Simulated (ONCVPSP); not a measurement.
# Which change was made? (Md, ONCV)

ONCVPSP 4.0.1 input, shortened (lines: element, Z, core and valence counts, functional; n l f; lmax; l rc ep ncon nbas qcut; lloc lpopt rc5 dvloc0; l nproj debl; icmod fcfact rcfact), LDA (Perdew-Wang 92), non-relativistic:

```
  Md 101.00   14    4  -001012      upf
    1    0    2.00
    2    0    2.00
    2    1    6.00
    3    0    2.00
    3    1    6.00
    3    2   10.00
    4    0    2.00
    4    1    6.00
    4    2   10.00
    4    3   14.00
    5    0    2.00
    5    1    6.00
    5    2   10.00
    5    3   12.00
    6    0    2.00
    6    1    6.00
    6    2    1.00
    7    0    2.00
    2
    0    2.05    0.00    4    8    5.70
    1    1.85    0.00    5   10    5.30
    2    3.65    0.00    4    9    4.50
    4    2    1.55    0.00
    0    2    3.90
    1    3    0.80
    2    1    1.20
    1    0.65    0.00
```

In the p channel the program set the typed energies aside and used -0.971, 0.250, 1.050 Ha.

Cutoffs, loose and tight: the cutoffs (Ha) at which the residual kinetic energy of the hardest occupied pseudo-wave falls to 1 and 0.1 mHa per electron. They do not see the model core or the augmentation charge, which bear on the density cutoff. Test errors are all-electron minus pseudo excitation energies from the reference, over the configurations 6s2 6p6 6d1 7s1; 6s2 6p6 6d1 7s0; 6s2 6p6 6d0 7s0; 6s2 6p6 6d1.5 7s1.5; variants that change the core or the reference have their own tests.

The base gives: outcome: generated, projector energies reset by the program; cutoff, loose: 17 Ha; cutoff, tight: 87 Ha; bound ghosts: none; GHOST(+) flags above zero: s, p; largest test error (meV): -35.

Q: After one change the result is: outcome: failed: ERROR pspot: first pseudo wave function has node, program will stop. Which change was it?
A. p: qcut 4.5
B. p: qcut 3.4
C. p: qcut 7.4

A: C. The others give: p: qcut 3.4 → outcome: generated, projector energies reset by the program; cutoff, loose: 84 Ha; cutoff, tight: 99 Ha; bound ghosts: p; GHOST(+) flags above zero: s; largest test error (meV): -34 | p: qcut 4.5 → outcome: generated, projector energies reset by the program; cutoff, loose: 57 Ha; cutoff, tight: 96 Ha; bound ghosts: p; GHOST(+) flags above zero: s; largest test error (meV): -34.

Run times: 4 timed runs behind this (1 unconverged or failed) lasted 1.6 to 9.2 s of wall time each, on one thread (processor not recorded).
